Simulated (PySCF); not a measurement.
Constitutional and geometric isomers with formula C3H4O. All species are isolated molecules in the gas phase. One relaxed conformer stands for each flexible species; it need not be the lowest. Strings in code marks are SMILES.

A: `C#COC`
B: `C(C)#CO`
C: `O=C=CC`
D: `C1(OC1)=C`
E: `CC1=CO1`
F: `C1C(C1)=O`

Question: Order them by dipole moment (lowest first) at the level PySCF with PBE-D3(BJ)/def2-TZVP // B3LYP-D3(BJ)/def2-TZVP.

Answer: B (1.50 D), D (1.59 D), C (1.76 D), A (2.00 D), E (2.53 D), F (2.78 D)
